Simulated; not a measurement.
`[SiH3][SiH]1C=N1` + `[CH3][SbH][NH2]` → `N[SiH]1C=N1` + `[CH3][SbH][SiH3]`  (redistribution)

Calculated with an electronic-structure code (gas phase, PBE0-D4/def2-TZVP geometries, no zero-point term in ΔE). CCSD(T)/CBS is the MP2 limit (def2-TZVPP, def2-QZVPP) plus CCSD(T) − MP2 in def2-TZVPP, frozen cores. Functionals use def2-TZVPP. B3LYP here is the variant with VWN-RPA as its local correlation; programs differ in this. HSE06 is defined as in plane-wave codes. def2 core potentials past Kr. For Sb outer-core shells are correlated without core-valence functions, which leaves a few kJ/mol of doubt a bond. Each species was taken in one conformer, which may not be the lowest.

| level | ΔE (kJ/mol) | difference from CCSD(T)/CBS |
| --- | --- | --- |
| PBE-D4 | -88.5 | 13.7 |
| revPBE-D4 | -86.0 | 16.2 |
| BLYP-D4 | -89.7 | 12.5 |
| r2SCAN-D4 | -98.4 | 3.8 |
| B97M-V | -90.7 | 11.5 |
| PBE0-D4 | -100.8 | 1.4 |
| B3LYP-D4 | -100.2 | 2.0 |
| r2SCANh-D4 | -102.7 | -0.5 |
| r2SCAN0-D4 | -108.8 | -6.6 |
| HSE06-D4 | -100.7 | 1.5 |
| BHLYP-D4 | -113.3 | -11.1 |
| CAM-B3LYP-D4 | -106.0 | -3.8 |
| ωB97X-V | -102.0 | 0.2 |
| ωB97M-V | -107.7 | -5.5 |
| B2PLYP | -101.2 | 1.0 |
| PBE-QIDH | -107.9 | -5.7 |
| PBE | -87.6 | 14.6 |
| revPBE | -84.0 | 18.2 |
| BLYP | -87.9 | 14.3 |
| r2SCAN | -98.2 | 4.0 |
| PBE0 | -100.0 | 2.2 |
| B3LYP | -98.7 | 3.5 |
| r2SCANh | -102.5 | -0.3 |
| r2SCAN0 | -108.5 | -6.3 |
| HSE06 | -99.9 | 2.3 |
| BHLYP | -111.4 | -9.2 |
| CAM-B3LYP | -105.1 | -2.9 |
| RPA@PBE/def2-TZVPP | -89.8 | 12.4 |
| HF/def2-SVP | -128.8 | -26.6 |
| CCSD/def2-SVP | -105.9 | -3.7 |
| CCSD(T)/def2-SVP | -101.2 | 1.0 |
| HF/def2-TZVPP | -121.0 | -18.8 |
| CCSD/def2-TZVPP | -103.8 | -1.6 |
| CCSD(T)/def2-TZVPP | -98.8 | 3.4 |
| HF/def2-QZVPP | -120.8 | -18.6 |
| MP2/def2-QZVPP | -108.9 | -6.7 |
| SCS-MP2/def2-QZVPP | -105.5 | -3.3 |
| HF/CBS(def2) | -120.7 | -18.5 |
| MP2/CBS(def2) | -110.4 | -8.2 |
| CCSD/CBS(def2) | -107.2 | -5.0 |
| CCSD(T)/CBS | -102.2 | 0 |

Largest T1 diagnostic among the species: 0.017.

In def2-TZVPP, CCSD(T) changes the Hartree–Fock value by +22.2 kJ/mol (the triples alone add +4.9 kJ/mol) and MP2 changes it by +14.0 kJ/mol. From r2SCAN to r2SCAN0 (25 % exact exchange), in def2-TZVPP and without D4, ΔE moves by −10.3 kJ/mol.

CCSD(T)/CBS has its own doubt, a few kJ/mol and more with outer-core shells, so smaller differences from it don't rank the levels.

Wall times of runs on species here (8 to 10 atoms): revPBE-D4/def2-TZVPP single point (4 runs), 1.4 to 2.5 s each; PBE-D4/def2-TZVPP single point (4 runs), 1.8 to 3.1 s each; B3LYP-D4/def2-TZVPP single point (4 runs), 3.1 to 5.5 s each; r2SCANh-D4/def2-TZVPP single point (4 runs), 3.4 to 6 s each; MP2/def2-QZVPP single point (4 runs), 13 to 22 s each; PBE0-D4/def2-TZVP vibrational analysis (4 runs), 87 s to 2.5 min each. They ran on 2 to 4 threads of Arm Neoverse V1 or Arm Neoverse V2. The hosts were shared with other jobs. The program was a development build.
